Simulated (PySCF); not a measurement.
These are PBE-D3(BJ)/def2-TZVP // B3LYP-D3(BJ)/def2-TZVP run with PySCF values and carry that method's errors. Gas-phase values, no solvent. One relaxed conformer stands for a flexible species; it need not be the lowest. 

Reference species (SMILES): `B(CN)=N` (N–B–C–N torsion 0°, B–C–N–H torsion -58°) (neutral, multiplicity 1).

```yaml
LUMO: -0.37 eV
S1 oscillator strength: 0.020
```

Changed species: `B=C(N)N` (N–C–N–H torsion -64°, N–C–N–H torsion -64°).

### Question
Predict the effect on the LUMO and S1 oscillator strength.

### Answer
the LUMO falls by 2.12 eV, to -2.49 eV; the S1 oscillator strength falls by 0.017, to 0.003.
